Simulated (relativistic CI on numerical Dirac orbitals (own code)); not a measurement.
Md3+: 5f valence photoemission

Computed with this model: Dirac-Coulomb-Breit CI, KLI orbitals optimised for each configuration, model QED, valence Slater integrals scaled by 0.8, multiplet model of photoemission in the sudden approximation; configurations [Rn] 5f12 → [Rn] 5f11; 300 K; Lorentzian 0.2 eV and Gaussian 0.3 eV FWHM. Energies are those of the free ion, without screening or charge transfer. The energies are binding energies and can lie tens of eV above those of solids. S is read from ⟨S²⟩ = S(S + 1).

Field parameters in Wybourne normalisation; cubic f-shell fields have B⁴₄ = √(5/14) B⁴₀ and B⁶₄ = −√(7/2) B⁶₀. The field is a parameter set, without covalency.

free ion: ground-state S = 0.98, centroid 40.82 eV. Peaks (eV, height): 38.2 (100), 39.7 (61), 41.4 (49), 41.9 (75), 43.3 (74).

Oh, B40 = 6390, B60 = 1500 cm⁻¹: ground-state S = 0.97, centroid 40.83 eV. Peaks (eV, height): 38.4 (100), 39.7 (64), 40.2 (45), 41.5 (52), 41.9 (72), 43.5 (55).

D3d, B20 = 770, B40 = -1620, B43 = 4010, B60 = -290, B63 = 100, B66 = 520 cm⁻¹: ground-state S = 0.97, centroid 40.82 eV. Peaks (eV, height): 38.3 (100), 39.7 (60), 41.4 (51), 41.9 (72), 43.4 (64).

D3h, B20 = 2320, B40 = 550, B60 = -460, B66 = 540 cm⁻¹: ground-state S = 0.98, centroid 40.82 eV. Peaks (eV, height): 38.3 (100), 39.7 (57), 41.4 (48), 41.9 (72), 43.3 (72).

D3d, B20 = -970, B40 = -4200, B43 = 260, B60 = 1670, B63 = 250, B66 = 70 cm⁻¹: ground-state S = 0.98, centroid 40.83 eV. Peaks (eV, height): 38.3 (100), 39.7 (56), 41.5 (51), 41.9 (69), 43.3 (68).

Strongest unbroadened transitions for free ion:

```csv
Energy (eV),Relative strength
38.24,100.0
39.40,20.4
39.68,47.6
40.07,32.0
41.04,4.1
41.09,12.3
41.35,28.5
41.41,6.6
41.75,15.8
41.86,45.2
42.07,22.6
42.55,4.0
42.66,3.8
42.79,7.8
43.21,19.1
43.22,4.7
43.34,51.3
45.54,3.3
```
